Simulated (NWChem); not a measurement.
```
         SMILES  formula  geometry optimised at
-  ------------  -------  ---------------------
A      C[Se]C=O  C2H4OSe          PBE0/def2-SVP
B      COC=C=CF   C4H5FO          PBE0/def2-SVP
C    B(OC)[SeH]  CH5BOSe    PBE-D3(BJ)/def2-SVP
D  [AsH2][AlH2]   AlAsH4          PBE0/def2-SVP
```

Task: Rank by dipole moment, lowest first, as NWChem gives it at LDA (Slater exchange, VWN5)/6-31G*. Flexible species stand in one conformer each, which need not be the lowest.

Result: D (0.73 D), A (1.14 D), B (1.43 D), C (2.30 D)
